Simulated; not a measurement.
Saddle point of CH$_{6}$GaNS, closed shell (CH₆GaNS ([CH3][NH][GaH][SH]) → CH₅N ([CH3][NH2]) + GaHS ([S][GaH]) (still joined by a long Ga–N bond); bonds formed: N2–H5; bonds broken: S4–H5; bonds weakened to dative contacts: Ga1–N2), PBE0-D4/def2-TZVP structure:

| atom | x (Å) | y (Å) | z (Å) |
| --- | --- | --- | --- |
| Ga1 | -0.6111 | -0.6473 | 1.4722 |
| N2 | -0.3037 | 0.4604 | -0.1201 |
| C3 | 0.4262 | -0.0555 | -1.2701 |
| S4 | 0.6884 | 0.6788 | 2.5224 |
| H5 | 0.4505 | 1.0299 | 0.9940 |
| H6 | -1.4872 | -1.9228 | 1.5415 |
| H7 | -1.0856 | 1.0336 | -0.4191 |
| H8 | 1.3388 | -0.5496 | -0.9246 |
| H9 | 0.7296 | 0.7554 | -1.9384 |
| H10 | -0.1459 | -0.7828 | -1.8578 |

Energies are electronic, without zero-point energy. Barriers and step energies count from the start structure reached by relaxing down the imaginary mode; all methods use the PBE0-D4 structures, on which another method's saddle can fall below an end. Basis: def2-TZVPP, with def2-QZVPP for the basis limit; cores frozen in the correlated methods. Filled d shells of the heavier atoms are correlated. The def2 sets are not built for correlating such inner shells, so the correlated values are less sure here. B3LYP uses VWN-RPA correlation. Extrapolation: Hartree–Fock as exp(−7.88 √X), correlation as X^−2.97.

| method | barrier (kJ/mol) | step energy (kJ/mol) |
| --- | --- | --- |
| SPW92 | 79.6 | 21.3 |
| PBE-D4 | 91.6 | 17.4 |
| BLYP-D4 | 103.5 | 17.3 |
| r2SCAN-D4 | 103.2 | 19.9 |
| B97M-V | ? | 18.2 |
| PBE0-D4 | 107.4 | 21.6 |
| B3LYP-D4 | ? | 21.4 |
| r2SCAN0-D4 | 114.3 | 22.4 |
| BHLYP-D4 | 135.5 | 26.3 |
| CAM-B3LYP-D4 | 126.2 | 29.7 |
| wB97X-V | 127.3 | 31.8 |
| wB97M-V | 122.2 | 25.4 |
| B2PLYP | 118.2 | 22.4 |
| PBE-QIDH | 116.8 | 25.3 |
| RPA on PBE | 119.3 | 26.0 |
| HF | 170.5 | 28.9 |
| MP2 | ? | 25.3 |
| CCSD | 132.7 | 28.9 |
| CCSD(T) | 121.5 | 25.3 |

Q: Fill in the withheld barriers. (An estimate is asked for; the value comes from the calculation.)

A: By the calculation: MP2 113.8; B97M-V 113.3; B3LYP-D4 116.1 kJ/mol. Each is the energy of the saddle less that of the start structure, by the same method.

For comparison, the barrier by CCSD(T) at an estimated basis limit (MP2 extrapolated from triple and quadruple zeta, plus CCSD(T) − MP2 in triple zeta) is 121.3 kJ/mol.

No T1 diagnostic of these runs exceeds 0.016.

Labels in which every atom is bracketed show which atoms are joined, not bond orders.

For scale, one of the runs: CCSD(T)/def2-TZVPP, 236 basis functions, launched by `dft run in.yaml --threads 4 --pin off --events-out ev --progress --plain --max-ram 9574MiB`. Hardware: 4 CPU threads of an Arm Neoverse V1, shared host. Wall time 2.5 min; peak host memory 4.2 GiB.
